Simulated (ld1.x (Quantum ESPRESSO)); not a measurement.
**PBE ultrasoft dataset for Tl (Z = 81), fully relativistic all-electron reference.**

ld1.x (Quantum ESPRESSO) 7.5 input, shortened:

```
&input
   title='Tl', zed=81., rel=2, dft='PBE', iswitch=3,
   config='[Xe] 4f14 5d10 6s1 6p0', rel_dist='average'
 /
 &inputp
   pseudotype=3, tm=.true., lloc=-1, rcloc=1.10,
   nlcc=.false.,
   which_augfun='PSQ', rmatch_augfun=0.75
 /
6
6S  1  0   1.00   0.00  1.35  1.60  0.0
6S  1  0   0.00  -1.00  1.35  1.60  0.0
6P  2  1   0.00   0.00  1.90  2.25  0.0
6P  2  1   0.00  -0.50  1.90  2.25  0.0
5D  3  2  10.00   0.00  1.00  1.25  0.0
5D  3  2   0.00  -1.80  1.00  1.25  0.0
 &test
   configts(1)='5d10 6s1 6p0'
 /
```

Open shells are filled in proportion to 2j + 1 (rel_dist='average').

All-electron outer shells of the reference configuration (PBE, scalar-relativistic, ld1.x):

```json
{"shell": "5p", "level (eV)": "-94.00", "outermost node (bohr)": "0.50", "outermost maximum (bohr)": "0.91"}
{"shell": "5d", "level (eV)": "-33.16", "outermost node (bohr)": "0.53", "outermost maximum (bohr)": "1.11"}
{"shell": "6s", "level (eV)": "-25.37", "outermost node (bohr)": "1.04", "outermost maximum (bohr)": "2.00"}
{"shell": "6p", "level (eV)": "-16.03", "outermost node (bohr)": "1.22", "outermost maximum (bohr)": "2.54"}
```

Problem. Does the generator finish with these settings?

Solution. No. ld1.x (Quantum ESPRESSO) 7.5 stopped with "chargeps: negative rho": the pseudo-density turned negative during the self-consistent test, most likely because a state had been found with a wrong node count and its wave set to zero before. Before that it printed "Warning: n=1, l=0 expected 0 nodes, found 1".

The run behind this lasted 0.69 s of wall time on one thread (processor not recorded).
